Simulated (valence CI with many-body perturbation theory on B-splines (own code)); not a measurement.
The numbers below are computed, except where a source is named.
Sensitivity of CI+MBPT for Rn³⁺

Method: valence CI with perturbative core correlation (CI+MBPT): five valence electrons over a frozen Dirac-Fock core [Xe] 4f14 5d10, radial functions for each j: 6 s, 6 p, 5 d, 3 f, 1 g, with the one-electron correlation potential Σ1, the two-electron term Σ2, the three-electron term Σ3, Breit, model QED; selected CI, second order for the rest (own B-spline code, finite nucleus).

No measured spectrum was set against this ion. As an estimate, levels hold to about 250 cm⁻¹ or 0.2 % of their energy and the worst to 1 %, as in measured heavy ions of charge 2 to 7; those with d or f electrons hold less well. Among the levels kept, up to 1100 cm⁻¹ of a level comes from second order outside the variational space, and about a tenth of that is noise between levels of different J, which matters for small intervals.

The reference run has the lowest level (6s^2 6p1/2^2 6p3/2) J=3/2 and an ionisation energy of 38.1379 eV. Its largest variational space holds 10000 state functions.

Levels are named by their leading jj configuration (3d3/2^4 stands for four electrons in 3d with j = 3/2), which in mixed levels can hold well under half, so a name can repeat and another be missing. Letters in brackets count levels of one name in rising energy.

Changed runs:
A. selection threshold (hartree) 2e-08 → 1e-06
B. factor on the speed of light 1 → 10; QED terms on → off; lowest core n in screening and Σ2 4 → 3
C. lowest core n in screening and Σ2 4 → 2; averaging of valence orbitals over low configurations on → off
D. closed core [Xe] 4f14 5d10 → [Xe] 4f14 5d10 6s1 (bad on purpose)

Excitation energies of the reference run in cm⁻¹, and shifts in cm⁻¹:

| Level | Reference | A | B | C |
| --- | --- | --- | --- | --- |
| (6s^2 6p1/2 6p3/2^2) J=3/2 | 30327 | +1.5 | -17667 | -16 |
| (6s^2 6p1/2 6p3/2^2) J=5/2 | 37116 | -0.5 | -24451 | -6.3 |
| (6s^2 6p1/2 6p3/2^2) J=1/2 | 47080 | -2.8 | -24757 | -20 |
| (6s^2 6p3/2^3) J=3/2 | 78361 | -1.0 | -56032 | -37 |
| (6s^2 6p1/2^2 6d3/2) J=3/2 | 119050 | +0.3 |  | -15 |
| (6s^2 6p1/2^2 6d5/2) J=5/2 [a] | 122143 | +0.3 | -41415 | -25 |
| (6s^2 6p1/2^2 7s) J=1/2 | 126653 | +0.3 |  | -0.1 |
| (6s^2 6p1/2^2 6d5/2) J=5/2 [b] | 133078 | +0.3 |  | -20 |
| (6s 6p1/2^2 6p3/2^2) J=3/2 | 141863 | +0.3 |  | -35 |
| (6s 6p1/2^2 6p3/2^2) J=1/2 | 143475 | +3.5 |  | -33 |
| (6s^2 6p1/2 6p3/2 6d3/2) J=5/2 [a] | 151688 | +0.3 | -28680 | -29 |
| (6s^2 6p1/2 6p3/2 6d3/2) J=1/2 | 152404 | +4.4 |  | -35 |
| Ionisation energy (eV) | 38.1379 | +0.00041 | +1.9668 | +3.8e-05 |

A blank means that the level has no clear partner in that run.

Run D: It gave no result: the perturbation theory needs a core of closed shells. The program said: "the core must hold closed shells only".

Run times: 4 of the runs behind this took 3.2 to 5.2 min of wall time each, on one thread of Arm Neoverse N1. The hosts were shared, so the times are rough.
